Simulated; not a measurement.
Q: Species: neutral bohrium. Configuration: [Rn] 5f14 6d5 7s2. All-electron calculation, scalar-relativistic Kohn-Sham, Slater X-alpha with alpha = 0.802, spin-polarised, spherical densities, finite nucleus; open shells are filled with parallel spins first (spin-orbit coupling, left out, can overturn this in heavy ions); Fermi nuclear charge, rms radius 5.97 fm (estimated from 0.836 A^(1/3) + 0.57 fm). Program: a radial shooting solver on a logarithmic mesh with Libxc functionals. Some entries of the table are withheld. Estimate them.

orbital  occ.  eigenvalue (eV)  <r^2> (bohr^2)
1s down     1        -170023.5       0.0001649
1s up       1        -170023.5       0.0001649
2s up       1        -33891.40        0.002410
2s down     1        -33891.27        0.002410
2p up       3        -26289.53        0.002392
2p down     3        -26289.41        0.002392
3s up       1        -8972.039         0.01556
3s down     1        -8971.991         0.01556
3p up       3        -6927.257         0.01803
3p down     3        -6927.210         0.01803
3d up       5        -5559.914         0.01527
3d down     5        -5559.829         0.01527
4s up       1        -2493.993         0.06974
4s down     1        -2493.888         0.06974
4p up       3        -1829.889         0.08596
4p down     3        -1829.786         0.08596
4d up       5        -1308.475         0.09257
4d down     5        -1308.356         0.09257
4f up       7        -805.7542         0.08480
4f down     7        -805.6458         0.08479
5s up       1        -613.3394          0.2739
5s down     1        -613.1133          0.2740
5p up       3        -394.7111          0.3616
5p down     3        -394.5000          0.3615
5d up       5        -208.9968          0.4736
5d down     5        -208.7424          0.4726
6s up       1         -99.7754           1.230
6s down     1         -98.2621           1.210
6p up       3              (1)           1.984
6p down     3              (2)           1.927
5f up       7              (3)          0.8046
5f down     7              (4)          0.7841
7s up       1          -8.6376           8.585
6d up       5          -6.2291           5.229
7s down     1          -5.3434           10.64
6d down     0          -2.3975           6.548

A: 
(1) 6p up eigenvalue (eV): -45.9056
(2) 6p down eigenvalue (eV): -43.0674
(3) 5f up eigenvalue (eV): -38.6947
(4) 5f down eigenvalue (eV): -37.9647

The calculation behind this took 0.44 s (wall time) on one thread (processor not recorded).
